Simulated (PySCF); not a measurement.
Computed structure and properties of [Bi(NC)3]2+

System: [Bi(NC)3]2+ (singlet); start: template (D3h). Method: PySCF 2.14.0, RKS BP86, Bi def2-SVP with ECP60, N def2-SVP, C def2-SVP; non-relativistic Hamiltonian with scalar-relativistic core potentials where named; density fitting; no spin-orbit coupling.

Input of the relaxation:

```python
mol = gto.M(atom='''
Bi    -0.00000    -0.00000    -0.00000
N      2.19483    -0.00002    -0.00000
C      3.37482    -0.00004    -0.00000
N     -1.09739     1.90079    -0.00000
C     -1.68738     2.92270    -0.00000
N     -1.09743    -1.90076     0.00000
C     -1.68744    -2.92266     0.00000''',
    basis={'Bi': 'def2-SVP', 'N': 'def2-SVP', 'C': 'def2-SVP'},
    ecp={'Bi': 'def2-SVP'},
    charge=2, spin=0)
mf = dft.RKS(mol, xc='B88,P86')
mf.grids.atom_grid = (50, 194)
mf = mf.density_fit()  # fitting sets: Bi def2-universal-JKFIT, N def2-universal-JKFIT, C def2-universal-JKFIT
mf.conv_tol = 1e-08; mf.max_cycle = 55
mf.kernel(dm0)  # dm0: converged density of the start geometry
# quasi-Newton relaxation in Cartesian coordinates to a largest gradient under 0.00045 Eh/bohr, steps kept in the point group
```

Run from Python with OMP_NUM_THREADS=2; the lines above give its settings. Where DIIS fails, smearing, a level shift and second-order steps follow.
It took 2.5 min on 2 threads of Intel(R) Xeon(R) Processor @ 2.70GHz, on a shared host, from the converged density of the start.

Course of the relaxation:

```tsv
step	energy above end (eV)	largest force component within the symmetry (eV/Å)
0	0.1751	2.313
1	0.0635	1.792
2	0.0070	0.438
3	0.0002	0.072
4	0.0000	0.014
5	0.0000	0.000
```

Relaxed geometry (D3h):

```xyz
7

Bi    0.0000    0.0000    0.0000
N     2.2739    0.0000    0.0000
C     3.4735    0.0000    0.0000
N    -1.1369    1.9693    0.0000
C    -1.7367    3.0082    0.0000
N    -1.1370   -1.9693    0.0000
C    -1.7368   -3.0081    0.0000
```

| contact | Å |
| --- | --- |
| Bi1–N2 (NC) | 2.274 |
| Bi1–N4 (NC) | 2.274 |
| Bi1–N6 (NC) | 2.274 |

On the finer grid (75, 302):

```
HOMO                                                          : -18.00 eV
LUMO                                                          : -17.46 eV
Dipole about the centre of mass                               : 0.00 D
Set of Mulliken populations of Bi1 outside the core potential : s 3.91, p 7.26, d 10.16
D3(BJ) dispersion energy (not in the energies)                : -0.401 eV
```

```json
{"atom": "Bi1", "Mulliken (e)": "1.67", "Löwdin (e)": "1.47", "spin (e)": "0.00"}
{"atom": "N2", "Mulliken (e)": "-0.21", "Löwdin (e)": "-0.14", "spin (e)": "0.00"}
{"atom": "C3", "Mulliken (e)": "0.32", "Löwdin (e)": "0.32", "spin (e)": "0.00"}
{"atom": "N4", "Mulliken (e)": "-0.21", "Löwdin (e)": "-0.14", "spin (e)": "0.00"}
{"atom": "C5", "Mulliken (e)": "0.32", "Löwdin (e)": "0.32", "spin (e)": "0.00"}
{"atom": "N6", "Mulliken (e)": "-0.21", "Löwdin (e)": "-0.14", "spin (e)": "0.00"}
{"atom": "C7", "Mulliken (e)": "0.32", "Löwdin (e)": "0.32", "spin (e)": "0.00"}
```

Another spin state tried lies lower. The gap is small, and the closed shell wasn't tested for a lower spin-broken solution.

On the grid (50, 194), as all that follows. Harmonic modes: 1 unstable but soft, so probably a saddle point, though modes this soft are near the noise (counted below −25 cm⁻¹); lowest -61 cm⁻¹ (negative: unstable), highest 1962 cm⁻¹, zero-point energy 0.497 eV.

Taking off one NC (charge -1, singlet; the rest: singlet) in vacuum, both parts rigid, costs 19.69 eV; the small basis without counterpoise inflates it. Most of it is the attraction of opposite charges; other ways to part are cheaper, and one spin state was tried for the rest.

Rigid scan of NC along the line from its metal:

distance to N2 (Å), energy (eV) and a bar:
```
     1.97      0.548 ##############################
     2.07      0.204 ###########
     2.17      0.043 ##
     2.27      0.000 
     2.37      0.031 ##
     2.47      0.105 ######
     2.67      0.311 #################
```

One start shape was tried, so this needn't be the lowest isomer.
